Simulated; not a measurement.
Neutral selenium, configuration [Ar] 3d9.75 4s2 4p4 5s0.25 (fractional occupations, a model configuration). All-electron calculation, scalar-relativistic Kohn-Sham, PBEsol, spin-polarised, spherical densities, point nucleus; open shells are filled with parallel spins first. Program: a radial shooting solver on a logarithmic mesh with Libxc functionals.

Normalised radial functions P(r) = r R(r), r in bohr:

```
   r/bohr * 3d up, o 5s up (the largest magnitude, 1.26, reaches the edge; | marks zero, & curves that meet)
 0.001715                             &
 0.002728                             &
 0.004339                             &
 0.006845                             &
  0.01089                             *o
  0.01731                             *o
  0.02754                             *o
  0.04345                             o*
   0.0691                             o *
   0.1099                            o|     *
   0.1734                            o|           *
   0.2758                             |o                    *
   0.4386                             | o                        *
   0.6975                             o                     *
    1.101                          o  |           *
     1.75                           o |  *
    2.784                             *  o
    4.392                             *       o
    6.985                             *       o
    11.11                             *   o
    17.67                             *o
```

3d up: eigenvalue -57.517 eV, 0 radial nodes, <r> = 0.626 bohr, 90 % of the charge inside 1.04 bohr. 5s up: eigenvalue -1.088 eV, 4 radial nodes at r = 0.0565, 0.231, 0.686, 2.17 bohr, <r> = 6.96 bohr, 90 % of the charge inside 10.8 bohr.

Timing: the run behind this took 0.23 s of wall time on one thread (processor not recorded).
